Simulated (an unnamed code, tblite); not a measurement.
Removing and adding an electron: fac-W(CS)3(CO)3 (WC₆S₃O₃). Charge 0, multiplicity 1. Geometry: PBE-D4/def2-SVP. The unnamed code, gas phase; energy differences of separate SCF runs; the oxidised species was run as a doublet alone; the reduced species was run as a doublet alone.

```csv
atom,x (Å),y (Å),z (Å)
W1,-0.015,0.035,-0.058
C2,1.435,0.528,1.286
S3,2.538,0.876,2.336
C4,-1.527,-0.513,-1.428
O5,-2.360,-0.834,-2.163
C6,-1.296,-0.309,1.488
S7,-2.251,-0.593,2.692
C8,1.350,0.369,-1.637
O9,2.116,0.538,-2.486
C10,0.586,-1.909,0.044
S11,1.046,-3.398,0.160
C12,-0.640,2.053,-0.115
O13,-0.981,3.158,-0.119
```

In the def2 sets W takes a core potential; there is no spin–orbit coupling. The xTB rows come from tblite. HOMO above LUMO, or a gap near zero within one spin, warns that the state may not be the lowest or that an electron is smeared out.

| level | −HOMO (eV) | vertical IE (eV) | −LUMO (eV) | vertical EA (eV) | HOMO–LUMO gap (eV) | IE − EA (eV) | remarks |
| --- | --- | --- | --- | --- | --- | --- | --- |
| GFN1-xTB | 11.73 | 14.04 | 9.39 | 7.07 | 2.35 | 6.97 | – |
| GFN2-xTB | 10.29 | 12.27 | 8.52 | 6.54 | 1.77 | 5.72 | – |
| PBE-D4/def2-TZVP | 5.99 | 8.07 | 3.35 | 1.39 | 2.64 | 6.68 | HOMO above zero (-1 doublet), gap within one spin near zero (+1 doublet), gap within one spin near zero (-1 doublet) |
| r2SCAN-D4/def2-TZVP | 6.15 | 8.12 | 3.31 | 1.42 | 2.84 | 6.69 | HOMO above zero (-1 doublet) |
| PBE0-D4/def2-TZVP | 6.72 | 8.05 | 2.62 | 1.32 | 4.10 | 6.73 | HOMO above zero (-1 doublet) |

   A HOMO above zero means that the electron is unbound at that level or that self-interaction error raises the level; the energy of removing that electron tells which. Raw xTB energy differences between charge states are shifted by several eV; the methods need an empirical correction for them. Sets without diffuse functions give affinities that are too small.

Wall-clock times with 13 atoms in the input: PBE-D4/def2-TZVP single point in the unnamed code (3 runs), 11 to 87 s each on 4 threads; PBE0-D4/def2-TZVP single point in the unnamed code (3 runs), 23 s to 2.7 min each on 4 threads; r2SCAN-D4/def2-TZVP single point in the unnamed code (3 runs), 21 s to 5.8 min each on 4 threads. They ran on Arm Neoverse V2. The times give a sense of scale, and aren't a controlled comparison. The hosts were shared, so the times are rough. The unnamed code was a development build.
